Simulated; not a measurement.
Basis sets compared for Ru(C5H4Me)(CO)2(OH) (C8H8O3Ru). Charge 0, multiplicity 1. Geometry r2SCAN-D4/def2-SVP. The program on 4 threads of Arm Neoverse V2 on a shared host; times are rough, and most runs start from earlier orbitals.

```xyz
20

Ru   -0.165   -0.929   -0.309
C     0.264    1.188    0.488
C     0.831    1.516    1.833
C     0.989    1.027   -0.729
C     0.086    0.786   -1.802
C    -1.245    0.795   -1.249
C    -1.137    1.039    0.152
H     0.202    1.116    2.641
H     0.902    2.609    1.972
H     1.840    1.095    1.944
H     2.077    0.987   -0.803
H     0.353    0.624   -2.845
H    -2.173    0.664   -1.807
H    -1.969    1.129    0.852
C    -0.937   -2.242   -1.357
O    -1.473   -3.006   -2.040
C    -0.696   -1.762    1.251
O    -1.072   -2.209    2.250
O     1.690   -1.741   -0.315
H     1.634   -2.687   -0.128
```

In the def2 sets Ru takes a core potential; there is no spin–orbit coupling.

Binding counts from free atoms (Ru quintet, C triplet, H doublet, O triplet) in the same basis, without a counterpoise term.

| level | functions | energy (Eh) | HOMO (eV) | LUMO (eV) | binding per atom (eV) | wall time |
| --- | --- | --- | --- | --- | --- | --- |
| PBE-D4/def2-SVP | 225 | -629.3681 | -4.37 | -1.99 | 5.21 | 4.5 s |
| PBE0-D4/def2-SVP | 225 | -629.3173 | -5.75 | -0.97 | 5.01 | 7.5 s |

(1) Estimate the rows for PBE-D4/def2-TZVP, PBE0-D4/def2-TZVP.

Results:

(1) 
```
            level  functions  energy (Eh)  HOMO (eV)  LUMO (eV)  binding per atom (eV)  wall time
 PBE-D4/def2-TZVP        429    -629.9982      -4.61      -2.17                   5.15      9.5 s
PBE0-D4/def2-TZVP        429    -629.9447      -5.91      -1.11                   4.96       20 s
```
